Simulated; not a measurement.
A structure relaxed at r2SCAN-D4/def2-SVP, charge 0, singlet:

```xyz
20

Ga   -0.9044   -1.4065   -0.5368
C    -0.0275   -3.0695   -0.0021
C    -2.5298   -0.9383   -1.5161
Br    0.9372    0.0048   -1.5914
Ga    0.8976    1.4122    0.5329
C     2.5143    0.9079    1.5087
C     0.0491    3.0945    0.0132
Br   -0.9672    0.0210    1.5736
H    -0.6945   -3.6694    0.6375
H     0.2362   -3.6684   -0.8884
H     0.8929   -2.8524    0.5593
H    -3.4182   -1.3396   -1.0030
H    -2.4994   -1.3542   -2.5358
H    -2.6309    0.1545   -1.5870
H     2.4877    1.3108    2.5337
H     3.4095    1.3031    1.0026
H     2.6000   -0.1870    1.5657
H    -0.8806    2.8978   -0.5402
H    -0.1940    3.6955    0.9040
H     0.7220    3.6831   -0.6305
```

Problem. Give its formula, name or SMILES.

Solution. (Me2Ga-mu-Br)2 (C₄H₁₂Br₂Ga₂).

Problem. Summarise the bond lengths by kind (pairs closer than 1.2 times the sum of covalent radii, bridged metal pairs left out).

Solution. 4 × Br–Ga 2.55 Å; 4 × C–Ga 1.95 Å; 12 × C–H 1.10 Å.

The r2SCAN-D4/def2-SVP relaxation behind this (20 atoms in its input) needed 40 s on 4 threads of Arm Neoverse V2. The command was `dft run in.yaml --threads 4 --pin off --events-out ev --progress --plain --max-ram 6963MiB`. The host was shared, and the program was a development build.
